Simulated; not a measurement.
Values are calculated unless marked as measured or tabulated.
Species: At. Configuration: [Hg] 6p4 7s1 (not the ground configuration). Level of theory: Dirac Kohn-Sham, PBE, spin-unpolarised, spherical densities, point nucleus; open shells fill j = l - 1/2 first (a radial shooting solver on a logarithmic mesh with Libxc functionals).

Normalised radial functions P(r) = r R(r) (large component), r in bohr:

r	5d5/2	6s1/2	6p1/2
0.001349	0.0000	0.0522	0.0070
0.001596	0.0000	0.0580	0.0083
0.001888	0.0001	0.0641	0.0098
0.002216	0.0001	0.0701	0.0116
0.002621	0.0001	0.0765	0.0139
0.0031	0.0002	0.0827	0.0168
0.003638	0.0003	0.0882	0.0200
0.004304	0.0006	0.0930	0.0242
0.005051	0.0009	0.0962	0.0290
0.005975	0.0014	0.0976	0.0351
0.007068	0.0022	0.0961	0.0424
0.008294	0.0034	0.0911	0.0505
0.009811	0.0054	0.0812	0.0603
0.01161	0.0083	0.0658	0.0715
0.01362	0.0126	0.0452	0.0830
0.01611	0.0193	0.0174	0.0954
0.01906	0.0291	-0.0162	0.1072
0.02237	0.0426	-0.0518	0.1164
0.02646	0.0624	-0.0897	0.1217
0.0313	0.0895	-0.1230	0.1199
0.03673	0.1234	-0.1440	0.1086
0.04345	0.1681	-0.1476	0.0842
0.05139	0.2212	-0.1254	0.0454
0.06031	0.2764	-0.0771	-0.0039
0.07135	0.3319	-0.0011	-0.0636
0.0844	0.3731	0.0882	-0.1211
0.09904	0.3840	0.1650	-0.1601
0.1172	0.3485	0.2091	-0.1685
0.1375	0.2569	0.1926	-0.1337
0.1626	0.0970	0.1034	-0.0507
0.1924	-0.1122	-0.0422	0.0640
0.2258	-0.3212	-0.1893	0.1711
0.2671	-0.4948	-0.2880	0.2381
0.3159	-0.5603	-0.2725	0.2212
0.3708	-0.4820	-0.1358	0.1167
0.4386	-0.2477	0.0946	-0.0592
0.5188	0.1014	0.3227	-0.2427
0.6088	0.4693	0.4416	-0.3570
0.7202	0.8057	0.3952	-0.3590
0.852	1.0171	0.1702	-0.2234
0.9998	1.0698	-0.1491	0.0055
1.183	0.9824	-0.4915	0.2870
1.399	0.7979	-0.7432	0.5383
1.642	0.5884	-0.8475	0.6986
1.942	0.3825	-0.8129	0.7595
2.297	0.2204	-0.6703	0.7155
2.696	0.1153	-0.4890	0.6022
3.189	0.0505	-0.3057	0.4478
3.743	0.0197	-0.1702	0.3028
4.427	0.0061	-0.0788	0.1783
5.237	0.0015	-0.0306	0.0923
6.146	0.0003	-0.0103	0.0431
7.27	0.0000	-0.0026	0.0164
8.6	0.0000	-0.0005	0.0051
10.09	0.0000	-0.0001	0.0013
11.94	0.0000	0.0000	0.0002
14.12	0.0000	0.0000	0.0000
16.57	0.0000	0.0000	0.0000
19.61	0.0000	0.0000	0.0000

5d5/2: eigenvalue -41.356 eV, 2 radial nodes at r = 0.176, 0.496 bohr, <r> = 1.14 bohr, 90 % of the charge inside 1.69 bohr. 6s1/2: eigenvalue -22.510 eV, 5 radial nodes at r = 0.0176, 0.0715, 0.184, 0.411, 0.931 bohr, <r> = 1.93 bohr, 90 % of the charge inside 2.79 bohr. 6p1/2: eigenvalue -11.814 eV, 4 radial nodes at r = 0.0596, 0.176, 0.416, 0.996 bohr, <r> = 2.30 bohr, 90 % of the charge inside 3.39 bohr.

The calculation behind this took 0.26 s (wall time) on one thread (processor not recorded).
